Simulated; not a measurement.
Start from `C[N](C)[GeH]` and change one atom or group to get `CN(C)[Si]N`.

PBE0-D4/def2-TZVP geometries, multiplicity 1. Each molecule was computed in one conformer, which needn't be the lowest.

Scalar relativity is left out up to krypton.

```csv
property,`C[N](C)[GeH]`
HOMO–LUMO gap (B3LYP/def2-TZVPP) / eV,4.46
HOMO energy (PBE0/def2-TZVPP) / eV,-6.42
LUMO energy (B3LYP/def2-TZVPP) / eV,-1.79
HOMO energy (B3LYP/def2-TZVPP) / eV,-6.25
HOMO–LUMO gap (ωB97M-V/def2-TZVPP) / eV,8.93
size of the dipole moment (PBE/def2-TZVPP) / D,1.86
```

Give the same properties after the change, and the shifts. (Best estimate.)

The program gave:
| property | `CN(C)[Si]N` | shift |
| --- | --- | --- |
| HOMO–LUMO gap (B3LYP/def2-TZVPP) / eV | 5.57 | 1.11 |
| HOMO energy (PBE0/def2-TZVPP) / eV | -6.25 | 0.17 |
| LUMO energy (B3LYP/def2-TZVPP) / eV | -0.50 | 1.29 |
| HOMO energy (B3LYP/def2-TZVPP) / eV | -6.07 | 0.18 |
| HOMO–LUMO gap (ωB97M-V/def2-TZVPP) / eV | 9.96 | 1.03 |
| size of the dipole moment (PBE/def2-TZVPP) / D | 2.15 | 0.29 |

With PBE0 the HOMO rises by 0.17 eV and the LUMO rises by 1.26 eV, so the gap widens by about 1.09 eV. PBE moves the HOMO by 0.17 eV and ωB97M-V by 0.20 eV. The zero-point energy changes by 52.0 kJ/mol with +6 modes. Dipoles are sizes alone; their direction can turn.

B3LYP here is the variant with VWN-RPA as its local correlation; programs differ in this.

Positive LUMOs are unbound, so they and the gaps depend on the basis.

Wall-clock times of runs on species here (11 to 13 atoms): PBE0-D4/def2-TZVPP single point (2 runs), 1.2 to 4 s each; B97M-V/def2-TZVPP single point (2 runs), 3 to 13 s each; wB97M-V/def2-TZVPP single point (2 runs), 4.1 to 16 s each; PBE0-D4/def2-TZVP relaxation (2 runs), 7.5 to 41 s each; PBE0-D4/def2-TZVP vibrational analysis (2 runs), 57 s to 3.4 min each. They ran on 4 threads of AMD EPYC 9R45 or Arm Neoverse V1. The hosts were shared, and the program was a development build.
